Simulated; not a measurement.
The numbers below are computed, except where a source is named.
Ionisation ladder of americium, from Am XXV to Am XLVI. Each ion is in the ground configuration listed by NIST, and IE = E(next ion) - E(this ion). Level of theory: scalar-relativistic Kohn-Sham, SCAN, spin-polarised, spherical densities, finite nucleus; open shells are filled with parallel spins first (spin-orbit coupling, left out, can overturn this in heavy ions); meta-GGA in the generalised Kohn-Sham scheme; Fermi nuclear charge, rms radius 5.9048 fm (a radial shooting solver on a logarithmic mesh with Libxc functionals).

species              configuration  E (hartree)  IE, Delta-SCF (eV)  <r> HOMO (bohr)  IE, NIST (eV)    kind  error (eV)
Am XXV               [Xe] 4f14 5d3  -30154.6704              643.62            0.721            646  theory        -2.4
Am XXVI              [Xe] 4f14 5d2  -30131.0179              674.09            0.714            680  theory        -5.9
Am XXVII             [Xe] 4f14 5d1  -30106.2457              704.65            0.708            711  theory        -6.3
Am XXVIII                [Xe] 4f14  -30080.3503              879.71            0.648            870  theory        +9.7
Am XXIX     [Kr] 4d10 4f14 5s2 5p5  -30048.0215              912.98            0.644            900  theory       +13.0
Am XXX      [Kr] 4d10 4f14 5s2 5p4  -30014.4701              946.13            0.638            940  theory        +6.1
Am XXXI     [Kr] 4d10 4f14 5s2 5p3  -29979.7005              990.09            0.635            980  theory       +10.1
Am XXXII    [Kr] 4d10 4f14 5s2 5p2  -29943.3153              1024.2            0.631           1090  theory       -65.8
Am XXXIII   [Kr] 4d10 4f14 5s2 5p1  -29905.6771              1058.3            0.626           1130  theory       -71.7
Am XXXIV        [Kr] 4d10 4f14 5s2  -29866.7853              1235.6            0.575           1240  theory        -4.4
Am XXXV         [Kr] 4d10 4f14 5s1  -29821.3760              1277.0            0.572           1280  theory        -3.0
Am XXXVI            [Kr] 4d10 4f14  -29774.4482              1517.5            0.318           1410  theory      +107.5
Am XXXVII           [Kr] 4d10 4f13  -29718.6796              1584.2            0.315           1490  theory       +94.2
Am XXXVIII          [Kr] 4d10 4f12  -29660.4607              1651.8            0.312           1570  theory       +81.8
Am XXXIX            [Kr] 4d10 4f11  -29599.7582              1720.3            0.309           1650  theory       +70.3
Am XL               [Kr] 4d10 4f10  -29536.5398              1789.6            0.307           1730  theory       +59.6
Am XLI               [Kr] 4d10 4f9  -29470.7748              1859.7            0.304           1820  theory       +39.7
Am XLII              [Kr] 4d10 4f8  -29402.4338              1930.5            0.301           1900  theory       +30.5
Am XLIII             [Kr] 4d10 4f7  -29331.4883              2026.4            0.297           1980  theory       +46.4
Am XLIV              [Kr] 4d10 4f6  -29257.0206              2100.7            0.294           2070  theory       +30.7
Am XLV               [Kr] 4d10 4f5  -29179.8221              2175.8            0.292           2160  theory       +15.8
Am XLVI              [Kr] 4d10 4f4  -29099.8617              2251.8            0.289           2240  theory       +11.8

Reference values: NIST Atomic Spectra Database (exp. = measured, semi-emp. = semi-empirical, theory = theoretical value adopted there). The ionisation energy per charge of the ion left behind rises most, in proportion, at Am XXVIII ([Xe] 4f14), from 26.098 to 31.418 eV. Open shells are spherical and high-spin; term and fine-structure splittings are not resolved. Spin-orbit splitting is averaged out at the scalar-relativistic level.

Cost: 23 timed runs behind this needed 0.18 to 0.25 s of wall time each (median 0.19 s), on one thread (processor not recorded).
